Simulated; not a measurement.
An input meant for Co2(CO)6(mu-HCCCl) (C8HClCo2O6) (charge 0, singlet; with a point charge).

```yaml
crystal:
  periodic: [false, false, false]
  atoms:
    - {symbol: Co, position_ang: [0.566248, 1.069883, -0.260087]}
    - {symbol: C, position_ang: [2.088939, 1.959947, -0.110740]}
    - {symbol: O, position_ang: [3.089444, 2.531540, -0.010133]}
    - {symbol: C, position_ang: [-0.572324, 2.221543, 0.529561]}
    - {symbol: O, position_ang: [-1.293330, 2.954486, 1.056826]}
    - {symbol: C, position_ang: [0.269321, 1.226066, -2.037786]}
    - {symbol: O, position_ang: [0.094691, 1.308675, -3.177059]}
    - {symbol: Co, position_ang: [-0.665561, -1.031010, 0.163242]}
    - {symbol: C, position_ang: [-0.621205, -2.679385, 0.806513]}
    - {symbol: O, position_ang: [-0.579795, -3.756045, 1.227235]}
    - {symbol: C, position_ang: [-2.074893, -0.358408, 1.062519]}
    - {symbol: O, position_ang: [-2.964743, 0.073320, 1.659782]}
    - {symbol: C, position_ang: [-1.261698, -1.351178, -1.514246]}
    - {symbol: O, position_ang: [-1.623994, -1.560215, -2.591476]}
    - {symbol: C, position_ang: [1.256699, -0.756307, -0.098775]}
    - {symbol: H, position_ang: [2.070105, -1.326432, -0.560790]}
    - {symbol: C, position_ang: [0.850070, -0.274361, 1.112439]}
    - {symbol: Cl, position_ang: [1.372034, -0.252119, 2.742994]}
basis:
  gaussian: {orbitals: aug-cc-pVDZ, fitting: {mean_field: def2-universal-jkfit}, point_charges: [{charge: 1.00, position_ang: [7.988, -0.024, 0.281]}]}
total_charge: -2
hamiltonian: {xc: {name: SPW92}}
scf: {omitted_lower_state_checks: [starts]}
output: {forces: true}
```

```sh
$ dft run in.yaml --threads 2 --pin off --events-out ev --progress --plain --max-ram 22528MiB --backend cuda --devices 0, --max-vram 18GiB
```

Output, abridged:

```
Functional definition: SPW92
  name "SPW92"
  cite "Dirac, Proc. Camb. Phil. Soc. 26, 376 (1930) doi:10.1017/S0305004100016108"
  cite "Slater, Phys. Rev. 81, 385 (1951) doi:10.1103/PhysRev.81.385"
  cite "Perdew & Wang, Phys. Rev. B 45, 13244 (1992) doi:10.1103/PhysRevB.45.13244"
  exchange = slater_x
  correlation = pw_c
these checks for a lower state are left out or cut short: starts
1736 factors; integrals over basis functions are off by at most 2.1e-1 eV
mean field evaluation 1: about -108010.3238 eV, gradient 1.7e2 eV
mean field evaluation 2: about -107398.1051 eV, gradient 6.9e2 eV
mean field evaluation 4: about -108006.9315 eV, gradient 1.4e2 eV
mean field evaluation 8: about -108036.7841 eV, gradient 9.4e1 eV
mean field evaluation 16: about -108046.7956 eV, gradient 2.5e-5 eV
mean field -108046.79559291 eV, -3970.6465012911 hartree, gradient 2.5e-5 eV, S^2 0.000000; 0 other end points of the search recorded, 0 dependent functions left out
the calculation of the forces begins
reference -108046.79567408 eV, -3970.6465042740 hartree; 85, 85 occupied and 391, 391 virtual orbitals, 1736 factors
Total energy: -108046.79567408 eV, -3970.6465042740 hartree
Atom 0 at     0.566248     1.069883    -0.260087 Å, force     1.176494     0.609975     0.671128 eV/Å
Atom 1 at     2.088939     1.959947    -0.110740 Å, force    -0.127585    -0.130854    -0.063860 eV/Å
Atom 2 at     3.089444     2.531540    -0.010133 Å, force    -0.218653     0.192185     0.065292 eV/Å
Atom 3 at    -0.572324     2.221543     0.529561 Å, force     0.538967    -0.747809    -0.543318 eV/Å
Atom 4 at    -1.293330     2.954486     1.056826 Å, force    -0.161381     0.164323     0.150854 eV/Å
Atom 5 at     0.269321     1.226066    -2.037786 Å, force     0.621171    -0.514364     0.252164 eV/Å
Atom 6 at     0.094691     1.308675    -3.177059 Å, force    -0.052239     0.135367     0.139510 eV/Å
Atom 7 at    -0.665561    -1.031010     0.163242 Å, force    -1.129785    -0.796837    -0.022204 eV/Å
Atom 8 at    -0.621205    -2.679385     0.806513 Å, force     0.001243     0.723252    -0.267721 eV/Å
Atom 9 at    -0.579795    -3.756045     1.227235 Å, force     0.007054    -0.339656     0.120682 eV/Å
Atom 10 at    -2.074893    -0.358408     1.062519 Å, force     0.929001    -0.282474    -0.660818 eV/Å
Atom 11 at    -2.964743     0.073320     1.659782 Å, force    -0.252359     0.080768     0.193104 eV/Å
Atom 12 at    -1.261698    -1.351178    -1.514246 Å, force     0.428690     0.437341     0.946498 eV/Å
Atom 13 at    -1.623994    -1.560215    -2.591476 Å, force    -0.101750    -0.128444    -0.225865 eV/Å
Atom 14 at     1.256699    -0.756307    -0.098775 Å, force    -0.498318     0.360716     0.738701 eV/Å
Atom 15 at     2.070105    -1.326432    -0.560790 Å, force    -0.144040    -0.006533    -0.184456 eV/Å
Atom 16 at     0.850070    -0.274361     1.112439 Å, force    -0.015988    -0.023478    -1.066524 eV/Å
Atom 17 at     1.372034    -0.252119     2.742994 Å, force     0.136773     0.119213    -0.071954 eV/Å
Dipole moment:    -7.691343    -0.733585     0.891284 e Å
Checks for a lower state left out: starts
```

Question: What is wrong with this run?

Answer: The charge is far from what the species holds (-2 typed, 0 meant). The calculation finished and met its thresholds. The result belongs to that input, not to the species as meant. This restricted singlet of an open-shell metal wasn't tested against broken symmetry or higher spin.

Run time: the calculation behind this (18 atoms in its input) took 3.3 s (wall time) on one NVIDIA H100 GPU, with 2 threads of AMD EPYC 7R13. The host and GPU were shared, so the time is rough. The program was a development build.
